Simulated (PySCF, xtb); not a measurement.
C₃H₆N₂Si, SMILES C1=NC[SiH2]N=C1.

GFN2-xTB run with xtb 6.7.1 at its own geometry gives an orbital gap of 1.07 eV and a dipole moment of 0.36 D.

Geometry: B3LYP-D3(BJ)/def2-SVP. This is a generated structure with no PubChem entry under its InChIKey; it may be hypothetical. Other conformers were not sampled.

Problem. What does ωB97X/def2-TZVP in PySCF give? (Estimate from the structure and the level; the computed values follow.)

Solution. gap 8.87 eV (levels -8.90 and -0.04 eV), dipole 0.54 D.
